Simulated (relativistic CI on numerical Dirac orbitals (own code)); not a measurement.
# Inner-shell lines of Bh⁸²⁺

Method of calculation: Dirac-Coulomb-Breit CI, KLI orbitals optimised for each configuration, QED by a radiative potential, unscaled Slater integrals (own radial code, finite nucleus).

Configuration list (outside the closed core 1s2 2s2 3s2 3p6): 2p⁶3d⁷, 2p⁵3d⁸, 2p⁵3d⁷4s. Levels of other configurations are missing.

The table holds the strongest lines. The upper levels have an inner-shell vacancy. Auger decay, open to those above the ionisation limit, is not computed, and radiative decays to configurations outside the model are missing too. Absolute energies can be off by a few tenths of a per cent, so close lines can change order. LS names give the leading component, which can be well under half, for lower levels too. Brackets number the levels in order of energy.

```csv
E (eV),Upper,Lower,A (s⁻¹),gA (s⁻¹)
19444.8,2p⁵3d⁸ ⁴F°9/2 [23],2p⁶3d⁷ ⁴F9/2 [1],6.43e+15,6.43e+16
19445.2,2p⁵3d⁸ ²H°11/2 [31],2p⁶3d⁷ ²H11/2 [7],2.63e+15,3.16e+16
19454.5,2p⁵3d⁸ ²D°5/2 [26],2p⁶3d⁷ ²D5/2 [3],6.44e+15,3.87e+16
19463.2,2p⁵3d⁸ ²G°7/2 [44],2p⁶3d⁷ ²H9/2 [15],6.85e+15,5.48e+16
19464.4,2p⁵3d⁸ ²D°5/2 [46],2p⁶3d⁷ ²G7/2 [16],5.64e+15,3.38e+16
19465.5,2p⁵3d⁸ ²P°3/2 [28],2p⁶3d⁷ ²D5/2 [3],8.62e+15,3.45e+16
19472.1,2p⁵3d⁸ ²G°9/2 [39],2p⁶3d⁷ ²H11/2 [7],9.39e+15,9.39e+16
19474.2,2p⁵3d⁸ ⁴S°3/2 [40],2p⁶3d⁷ ⁴P5/2 [8],9.38e+15,3.75e+16
19480.9,2p⁵3d⁸ ²F°7/2 [25],2p⁶3d⁷ ⁴F9/2 [1],1.08e+16,8.64e+16
19482.5,2p⁵3d⁸ ²G°7/2 [38],2p⁶3d⁷ ⁴F9/2 [5],7.13e+15,5.71e+16
19487.6,2p⁵3d⁸ ²D°5/2 [37],2p⁶3d⁷ ⁴F7/2 [4],5.29e+15,3.17e+16
27392.2,2p⁵3d⁸ ²F°7/2 [199],2p⁶3d⁷ ²D5/2 [18],4.28e+15,3.43e+16
27399.6,2p⁵3d⁸ ⁴D°7/2 [188],2p⁶3d⁷ ⁴P5/2 [8],4.06e+15,3.25e+16
27403.4,2p⁵3d⁸ ²F°5/2 [191],2p⁶3d⁷ ²F7/2 [10],5.75e+15,3.45e+16
27403.6,2p⁵3d⁸ ²G°9/2 [189],2p⁶3d⁷ ²H11/2 [7],6.84e+15,6.84e+16
27415.7,2p⁵3d⁸ ²G°9/2 [189],2p⁶3d⁷ ⁴F9/2 [5],3.34e+15,3.34e+16
27421.6,2p⁵3d⁸ ²H°9/2 [196],2p⁶3d⁷ ²H9/2 [15],4.60e+15,4.60e+16
27426.4,2p⁵3d⁸ ²D°5/2 [198],2p⁶3d⁷ ²G7/2 [16],6.89e+15,4.13e+16
27432.9,2p⁵3d⁸ ²D°3/2 [202],2p⁶3d⁷ ²D3/2 [19],1.13e+16,4.52e+16
27441.6,2p⁵3d⁸ ²F°7/2 [199],2p⁶3d⁷ ²H9/2 [15],5.80e+15,4.64e+16
```

Run time: the calculation behind this took 0.39 s (wall time) on one thread (processor not recorded).
